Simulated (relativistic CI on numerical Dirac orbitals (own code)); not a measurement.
**What each ingredient does to the levels of Rn⁴⁵⁺**

Base calculation: Dirac-Coulomb-Breit CI, orbitals from a KLI potential per configuration, model QED, unscaled Slater integrals.

Configuration list (outside the closed core [Ar] 3d10): 4s2 4p6 4d5, 4s2 4p6 4d4 4f, 4s2 4p5 4d6, 4s 4p6 4d5 4f, 4p6 4d7, 4p5 4d8, 4s2 4p6 4d3 5s2, 4s2 4p6 4d2 4f 5s2, 4s 4p6 4d3 4f 5s2. Double excitations out of closed p, d and f shells are left out; levels of such configurations are missing from the list, as are those of other unlisted configurations, and high levels can miss mixing partners.

Variants: (1) P86 correlation estimate; (2) Breit term removed; (3) only the first 3 configurations. Shifts of the energy above 4s2 4p6 4d5 2D_5/2, in cm⁻¹, for the lowest level and the first level of each name with at least 55 % of one term (blank where a level changes its place among those of its configuration and J or its character, or is not in the variant):

```tsv
Level	Base	Δ(1)	Δ(2)	Δ(3)
4s2 4p6 4d5 2D_5/2	0	0	0	0
4s2 4p6 4d5 2D_3/2	448383	0	+5753	+535
4s2 4p6 4d5 4G_9/2	628050	0	+13859	-580
4s2 4p6 4d5 4D_1/2	644143	0	+11628	-564
4s2 4p6 4d5 2I_13/2	645099	0	+16245	-594
4s2 4p6 4d5 2G_7/2	690933	0	+13777	-592
4s2 4p6 4d5 4F_5/2	695087	0	+11897	+99
4s2 4p6 4d5 2P_3/2	820316	0	+11541	+174
4s2 4p5 4d6 4H°_13/2	2257625	+2410	+21453	+7207
```

At this charge energies of transitions that change n are usually good to better than 1 %, and those within a shell (Δn = 0) to a few per cent.

Ionisation energy from the two ground configurations alone: base 2357.14 eV; P86 correlation estimate 2359.3 eV; Breit term removed 2358.25 eV. The NIST ASD value (theoretical) is 2357 eV.

LS names give the leading component of a level, which can be under half, so a name can repeat, a term be missing and a line seem to break the LS rules.

Cost: 4 timed runs behind this needed 0.49 to 1.9 s of wall time each, on one thread of Arm Neoverse N1. The hosts were shared with other jobs.
